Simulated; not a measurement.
Species: Os V. Configuration: [Xe] 4f14 5d2 6d2 (not the ground configuration).

All-electron calculation, Dirac Kohn-Sham, LDA (Slater exchange, Perdew-Wang correlation), spin-unpolarised, spherical densities, finite nucleus; open shells are shared between the two j in proportion to 2j + 1; Fermi nuclear charge, rms radius 5.4126 fm. Program: a radial shooting solver on a logarithmic mesh with Libxc functionals.

Energy parts (hartree):
total: -17262.8106
kinetic: 19580.6126
electron-nucleus: -43093.9941
Hartree: 6579.2125
exchange-correlation: -328.6417

Orbitals (lengths in bohr, moments of r in powers of bohr):
orbital,occ.,eigenvalue (hartree),<r^2>,<r^4>,<1/r>,small-component weight
1s1/2,2,-2709.789,0.0004342,5.138e-07,90.34,8.25e-02
2s1/2,2,-473.5781,0.006593,0.00007603,22.07,1.88e-02
2p1/2,2,-453.7755,0.004687,0.00004549,22.05,1.89e-02
2p3/2,4,-397.5681,0.005882,0.00006785,18.31,1.69e-02
3s1/2,2,-111.9314,0.04297,0.002793,8.103,6.21e-03
3p1/2,2,-103.0250,0.03930,0.002449,8.023,6.17e-03
3p3/2,4,-90.76989,0.04582,0.003292,7.051,5.61e-03
3d3/2,4,-75.75177,0.03534,0.002212,6.950,5.50e-03
3d5/2,6,-73.09432,0.03713,0.002419,6.724,5.34e-03
4s1/2,2,-25.38651,0.2109,0.06457,3.418,2.08e-03
4p1/2,2,-21.64467,0.2164,0.06978,3.311,1.99e-03
4p3/2,4,-18.75669,0.2509,0.09371,2.970,1.77e-03
4d3/2,4,-12.59284,0.2697,0.1167,2.761,1.57e-03
4d5/2,6,-12.05760,0.2824,0.1278,2.681,1.51e-03
5s1/2,2,-5.57806,1.100,1.742,1.372,5.07e-04
5p1/2,2,-4.39111,1.286,2.435,1.256,4.35e-04
4f5/2,6,-4.24050,0.3696,0.2912,2.266,1.13e-03
4f7/2,8,-4.13660,0.3803,0.3088,2.234,1.11e-03
5p3/2,4,-3.90401,1.498,3.296,1.143,3.79e-04
5d3/2,0.8,-2.24744,2.339,8.532,0.9013,2.45e-04
5d5/2,1.2,-2.18724,2.445,9.303,0.8789,2.36e-04
6s1/2,0,-1.78897,5.380,40.42,0.5940,1.27e-04
6p1/2,0,-1.45832,6.754,64.02,0.5281,1.04e-04
6p3/2,0,-1.36039,7.634,81.23,0.4930,9.44e-05
6d3/2,0.8,-0.91719,12.48,216.9,0.3881,6.43e-05
6d5/2,1.2,-0.90400,12.82,228.7,0.3828,6.31e-05
5f5/2,0,-0.87762,8.225,107.2,0.4641,7.22e-05
5f7/2,0,-0.87393,8.325,109.5,0.4612,7.18e-05
7d3/2,0,-0.49138,38.11,1970,0.2316,3.21e-05
7d5/2,0,-0.48555,38.97,2058,0.2288,3.15e-05

The highest occupied level is 6d5/2 at -24.599 eV. The configuration is held as typed, so some empty levels lie below it. The electron density at the nucleus is 1.668e+06 e/bohr^3.

Timing: the calculation behind this took 0.25 s (wall time) on one thread (processor not recorded).
